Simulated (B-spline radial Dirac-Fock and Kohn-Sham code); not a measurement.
## Fr⁶⁺: non-radiative channels of the N2 vacancy

System: Fr⁶⁺, [Xe] 4f14 5d10 6s2 6p1.

Input file task.json (cfg lists n, l and occupation; rrms is the nuclear radius in fm):

```json
{"items": [{
  "Z": 87,
  "q": 6,
  "cfg": [[1, 0, 2], [2, 0, 2], [2, 1, 6], [3, 0, 2], [3, 1, 6], [3, 2, 10], [4, 0, 2], [4, 1, 6], [4, 2, 10], [4, 3, 14], [5, 0, 2], [5, 1, 6], [5, 2, 10], [6, 0, 2], [6, 1, 1]],
  "A": 223,
  "rrms": 5.6951,
  "do": ["binding", "quiet", "decay"],
  "holes": ["K", "L1", "L2", "L3", "M1", "M2", "M3", "M4", "M5", "N1", "N2", "N3", "N4", "N5", "N6", "N7"]
}]}
```

Launch: `python xray_run.py task.json out`

Level of theory: independent-particle radiative and Coulomb Auger rates from relativistic LDA hole-state orbitals, with Dirac-Fock energies; a B-spline atomic structure program. Kinetic energies are configuration averages from the vacuum level; the two-hole energies are estimated from single-hole states.

```tsv
transition	kinetic energy (eV)	width (meV)	share (%)
N2-N4N6	32.31	1600	12.3
N2-N4N7	36.57	3580	27.6
N2-N5N6	60.85	649	5.0
N2-N4O1	63.92	714	5.5
N2-N4O2	121.5	566	4.4
N2-N5O2	152.4	466	3.6
N2-N4O3	158.6	773	6.0
N2-N4O4	246.0	419	3.2
N2-N4O5	251.0	653	5.0
N2-N7O2	473.3	580	4.5
```

Coster-Kronig rates are the weakest part of this model and often come out 1.5 to 2.5 times too large. Super-Coster-Kronig decay this fast strains the one-particle picture, and such widths tend to come out too large. The listed channels hold 77 % of the non-radiative rate. Summed by principal shells, of 13.0 eV in all: NNN 48.6 %, NNO 46.2 %, NNP 2.6 %, NOO 2.4 %.

Values without a named source are computed, but for edge energies of neutral atoms, which are taken from tables.
